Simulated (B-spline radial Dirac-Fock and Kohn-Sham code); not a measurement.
Elastic scattering of 50 eV electrons by the free astatine atom

Model: relativistic (Dirac) partial waves in the static field of the Dirac-Fock atom with Furness-McCarthy exchange, without polarisation or absorption potentials. Program: a B-spline atomic structure program. Below a few hundred eV the neglected polarisation potential matters, most of all at small angles.

```
θ (°)  dσ/dΩ (Å²/sr)  Sherman function
    0           8.65             0.000
    1           8.62            -0.001
    2           8.54            -0.002
    3           8.40            -0.003
    5           7.97            -0.005
    7           7.37            -0.007
   10           6.24            -0.011
   15           4.14            -0.022
   20           2.32            -0.045
   25           1.10            -0.092
   30          0.474            -0.176
   40          0.281            -0.026
   50          0.504             0.181
   60          0.625             0.256
   70          0.491             0.323
   80          0.199             0.418
   90         0.0836            -0.296
  100          0.365            -0.295
  110          0.827            -0.156
  120          0.974            -0.097
  130          0.605            -0.067
  140          0.137            -0.037
  150          0.267             0.002
  160           1.24            -0.006
  170           2.48            -0.004
  180           3.05             0.000
```

Problem. What integrated cross sections go with this distribution?

Solution. The total elastic cross section is 8.40 Å², the first transport cross section 7.41 Å² and the second, weighted with (3/2) sin²θ, 5.99 Å². The mean deflection is ⟨1 − cos θ⟩ = 0.883, and 47 % of the collisions scatter beyond 90°.

On this grid of angles the cross section has minima near 40°, 90°, 140°, from interference among the few low partial waves with large phase shifts.

Phase shifts modulo π (rad) for κ = −1 to −5: -0.379, 0.129, 0.132, -1.122, 0.515.

Values without a named source are computed, but for edge energies of neutral atoms, which are taken from tables.
